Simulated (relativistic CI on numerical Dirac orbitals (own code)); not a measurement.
Radial Dirac CI calculation of Ts2+.

Command:

```sh
python run_levels.py task.json out
```

Input:

```
atom Ts  Z=117  charge=2  electrons=115
nucleus A=294  rms_radius_fm=6.1289
hamiltonian dirac-coulomb  breit=on  qed=on  c_scale=1
orbitals kli  potential=per-configuration
slater_scale 1.2
correlation none
mixing on
grid step=0.0125 r_max=53.95
scf mixing=0.4 start=green max_iterations=20 tolerance=2e-08 node_fill=0.05
configurations
  [Rn] 5f14 6d10 7s2 7p3
end
```

Output:

```
SCF 1: [Rn] 5f14 6d10 7s2 7p3
 iter      energy (Ha)   residual   last orbital (Ha)
    1    -53420.877522   3.66e+00     -1.37926
    2    -53481.337408   1.73e+00     -0.92453
    3    -53489.847719   6.16e-01     -0.83341
    4    -53491.141661   9.47e-02     -0.85627
    5    -53491.150849   3.20e-02     -0.84628
    6    -53491.156044   1.09e-02     -0.83974
    7    -53491.159708   3.37e-03     -0.84286
    8    -53491.158968   2.66e-04     -0.84206
    9    -53491.159045   8.47e-05     -0.84205
   10    -53491.159062   3.10e-06     -0.84207
   11    -53491.159062   7.36e-07     -0.84208
   12    -53491.159062   2.75e-08     -0.84208
   13    -53491.159062   1.72e-09     -0.84208
orbital energies (Ha): 6s -8.2029  6p1/2 -6.5252  6p3/2 -4.0345  6d3/2 -2.0179  6d5/2 -1.7891  7s -1.6265  7p1/2 -1.1862  7p3/2 -0.8421
configuration averages (Ha): Dirac-Coulomb, Breit, QED
  7p3                         -53491.159062   95.475598   66.471453
levels: no., configuration, term, J, E (cm-1), weight
   1 7p3                    2P*  3/2              0.0  0.44
   2 7p3                    4S*  3/2          71263.2  0.53
   3 7p3                    2D*  5/2          79565.7  1.00
   4 7p3                    2P*  1/2          91535.4  1.00
   5 7p3                    2P*  3/2         168177.3  0.55
lowest total energy -53329.580671 Ha
end: converged
```

Against the reference input this run has: Slater scale 1.2, end of the grid at 53.95 bohr, iteration limit 20. The reference run ends at -53329.580961 Ha with Breit and QED terms.

With so few configurations and no correlation, terms lie too far apart (by 10 to 50 % or more near neutrality), their order can be wrong, and levels of other configurations are missing.

Run time about 0.22 s of CPU on one thread of Neoverse-V1 (shared host).
